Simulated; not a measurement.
Reactions of `B[SiH]1BS1`.

Gas-phase electronic energies from the program, PBE0-D4/def2-TZVP geometries. CCSD(T)/CBS is the MP2 limit (def2-TZVPP, def2-QZVPP) plus CCSD(T) − MP2 in def2-TZVPP, frozen cores. This one scheme is used for every species, atoms too. DFT in def2-TZVPP. No spin–orbit coupling; open shells (•) take unrestricted orbitals. Spin–orbit coupling would lower the free atoms: a little for B, S, Si. Elements past krypton have def2 core potentials. Bonds to Ga, Ge, Se, Te are less sure, by a few kJ/mol each and by 10 to 20 or more in all where they break to atoms, as the def2 sets lack core-valence functions. Scalar relativity is left out up to krypton. One conformer a species, not always the lowest. Close contacts that the SMILES don't draw, and that count in the energies: F···B 1.84 Å in `B[SiH2][SiH2]CF`.

```json
{"reaction": "`B[SiH]1BS1` + `[CH3][GaH2]` → `B[CH2][GaH2]` + `B1[SiH2]S1`", "ωB97X-V (kJ/mol)": "-41", "MP2/CBS(def2) (kJ/mol)": "-48", "HF/CBS(def2) (kJ/mol)": "-45", "CCSD/CBS(def2) (kJ/mol)": "-43", "CCSD(T)/CBS(def2) (kJ/mol)": "-42"}
{"reaction": "`B[SiH]1BS1` + `C[Si](O)(F)F` → `B[Si](O)(F)F` + `C[SiH]1BS1`", "ωB97X-V (kJ/mol)": "33", "MP2/CBS(def2) (kJ/mol)": "35", "HF/CBS(def2) (kJ/mol)": "27", "CCSD/CBS(def2) (kJ/mol)": "35", "CCSD(T)/CBS(def2) (kJ/mol)": "38"}
{"reaction": "`B[SiH]1BS1` + CH₄ → `C[SiH]1BS1` + BH₃", "ωB97X-V (kJ/mol)": "3", "MP2/CBS(def2) (kJ/mol)": "-1", "HF/CBS(def2) (kJ/mol)": "-9", "CCSD/CBS(def2) (kJ/mol)": "3", "CCSD(T)/CBS(def2) (kJ/mol)": "6"}
{"reaction": "`B[SiH]1BS1` + `CNC[TeH]` → `BNC[TeH]` + `C[SiH]1BS1`", "ωB97X-V (kJ/mol)": "-232", "MP2/CBS(def2) (kJ/mol)": "-245", "HF/CBS(def2) (kJ/mol)": "-231", "CCSD/CBS(def2) (kJ/mol)": "-234", "CCSD(T)/CBS(def2) (kJ/mol)": "-234"}
{"reaction": "`B[SiH]1BS1` + `FC[SiH2][SiH3]` → `B[SiH2][SiH2]CF` + `B1[SiH2]S1`", "ωB97X-V (kJ/mol)": "-3", "MP2/CBS(def2) (kJ/mol)": "-2", "HF/CBS(def2) (kJ/mol)": "30", "CCSD/CBS(def2) (kJ/mol)": "4", "CCSD(T)/CBS(def2) (kJ/mol)": "0"}
{"reaction": "`B[SiH]1BS1` → 2 B• + 4 H• + S• + Si•", "ωB97X-V (kJ/mol)": "2641", "MP2/CBS(def2) (kJ/mol)": "2646", "HF/CBS(def2) (kJ/mol)": "1985", "CCSD/CBS(def2) (kJ/mol)": "2559", "CCSD(T)/CBS(def2) (kJ/mol)": "2604"}
{"reaction": "`B[SiH]1BS1` + `BNCC=C` → `BN(B)CC=C` + `B1[SiH2]S1`", "ωB97X-V (kJ/mol)": "-103", "MP2/CBS(def2) (kJ/mol)": "-111", "HF/CBS(def2) (kJ/mol)": "-112", "CCSD/CBS(def2) (kJ/mol)": "-104", "CCSD(T)/CBS(def2) (kJ/mol)": "-102"}
{"reaction": "`B[SiH]1BS1` + `CO[SiH2][GeH3]` → `BO[SiH2][GeH3]` + `C[SiH]1BS1`", "ωB97X-V (kJ/mol)": "-240", "MP2/CBS(def2) (kJ/mol)": "-256", "HF/CBS(def2) (kJ/mol)": "-248", "CCSD/CBS(def2) (kJ/mol)": "-245", "CCSD(T)/CBS(def2) (kJ/mol)": "-244"}
{"reaction": "`B[SiH]1BS1` + H₂Se → `[SeH][SiH]1BS1` + BH₃", "ωB97X-V (kJ/mol)": "-63", "MP2/CBS(def2) (kJ/mol)": "-79", "HF/CBS(def2) (kJ/mol)": "-74", "CCSD/CBS(def2) (kJ/mol)": "-67", "CCSD(T)/CBS(def2) (kJ/mol)": "-65"}
{"reaction": "`B[SiH]1BS1` + `CCN[SiH3]` → `BCN[SiH3]` + `C[SiH]1BS1`", "ωB97X-V (kJ/mol)": "-46", "MP2/CBS(def2) (kJ/mol)": "-49", "HF/CBS(def2) (kJ/mol)": "-48", "CCSD/CBS(def2) (kJ/mol)": "-44", "CCSD(T)/CBS(def2) (kJ/mol)": "-41"}
```

Largest T1 diagnostic: 0.020, for `B[SiH]1BS1`.

Wall-clock times of runs on species here (3 to 15 atoms): PBE0-D4/def2-TZVPP single point (21 runs), 0.25 to 10 s each on 2 to 4 threads; CCSD(T)/def2-QZVPP single point (3 runs), 4.6 to 7.5 s each on 2 threads; wB97X-V/def2-TZVPP single point (21 runs), 0.75 to 18 s each on 2 to 4 threads; PBE0-D4/def2-TZVP relaxation (21 runs), 0.85 s to 1.7 min each on 2 to 4 threads; CCSD(T)/def2-TZVPP single point (21 runs), 0.55 s to 12 min each on 2 to 4 threads; PBE0-D4/def2-TZVP vibrational analysis (17 runs), 1.7 s to 5 min each on 2 to 4 threads. They ran on various AMD EPYC, Arm Neoverse and Intel Xeon processors (where recorded). Some hosts were shared, and the program was a development build.
